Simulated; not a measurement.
Ideal-gas functions of ClH4NOSn (`[NH2][SnH]([OH])[Cl]`) at 800 K and 1 bar, from a frequency run at PBE0-D4/def2-TZVP.

Molar mass 188.2 g/mol, point group C1 (symmetry number 1), electronic degeneracy 1, moments of inertia 112.762, 222.635, 278.838 u Å². Harmonic wavenumbers (cm⁻¹, unscaled): 114, 127, 158, 169, 219, 359, 517, 552, 568, 645, 664, 853, 878, 1564, 1986, 3551, 3650, 3888.

Use S(trans) = R[1.5 ln M + 2.5 ln T − 1.1517]; rotational temperatures θ = 24.2544 K / I; S(rot) = R[ln(√π/σ · √(T³/θAθBθC)) + 1.5]; for each mode x = 1.438777 ν̃/T, S = R[x/(eˣ − 1) − ln(1 − e⁻ˣ)] and H = RT x/(eˣ − 1); 1 cm⁻¹ = 0.0119627 kJ/mol; R = 8.31446 J/(mol·K).

Task: By hand: the entropy, in J/(mol·K).

Result: Translation 194.7. Rotation: θ = 0.2151, 0.1089, 0.087 K, giving 126.4. Vibration, mode by mode: 21.50, 20.61, 18.80, 18.25, 16.11, 12.09, 9.21, 8.71, 8.49, 7.53, 7.32, 5.53, 5.33, 2.01, 1.10, 0.10, 0.09, 0.06, in all 162.8. Electronic 0.0. Sum 483.9 J/(mol·K).

Task: By hand: H − E and G − E in kJ/mol, counted from the electronic energy.

Result: Zero-point energy ½ × 20462 × 0.0119627 = 122.4; thermal vibration 59.8; translation, rotation and pV give 4 RT = 26.6. H − E = 208.8 kJ/mol, and G − E = 208.8 − 800 × 483.9/1000 = -178.3 kJ/mol.

Vibration gives 34 % of the entropy, 42.1 J/(mol·K) of it from the modes under 150 cm⁻¹: soft modes count most, and the harmonic formula is weakest for them. The sum counts one conformer and one mirror image; others add a mixing term.

Wall-clock times of runs on this molecule (8 atoms): PBE0-D4/def2-TZVP relaxation, 27 s; PBE0-D4/def2-TZVP vibrational analysis, 1.9 min. They ran on 4 threads (processor not recorded). The program was a development build.
